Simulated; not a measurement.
All-electron atom: the osmium ion Os10+ in [Kr] 4d10 4f14 5s2 5p2 6s2 (not the ground configuration).

Method: scalar-relativistic Kohn-Sham, LDA (Slater exchange, Perdew-Wang correlation), spin-unpolarised, spherical densities, finite nucleus; Fermi nuclear charge, rms radius 5.4126 fm; computed with a radial shooting solver on a logarithmic mesh with Libxc functionals.

Energy parts (hartree):
part                       energy
total                 -17205.9417
kinetic                19061.5959
electron-nucleus      -42202.0934
Hartree                 6256.0630
exchange-correlation    -321.5072

Orbitals (lengths in bohr, moments of r in powers of bohr):
orbital  occ.  eigenvalue (hartree)      <r>
1s          2             -2718.523  0.01775
2s          2             -479.2137  0.07495
2p          6             -418.4775  0.06729
3s          2             -116.6602   0.1940
3p          6             -98.81576   0.1946
3d         10             -78.81769   0.1762
4s          2             -29.86056   0.4318
4p          6             -23.99621   0.4590
4d         10             -16.69955   0.4871
4f         14              -8.54577   0.5368
5s          2              -9.60968   0.9456
5p          2              -7.90363    1.047
6s          2              -4.57684    1.791

The highest occupied level is 6s at -124.54 eV. The density falls to 0.001 e/bohr^3 at r = 3.03 bohr.

Cost: the run behind this took 0.13 s (wall time) on one thread (processor not recorded).
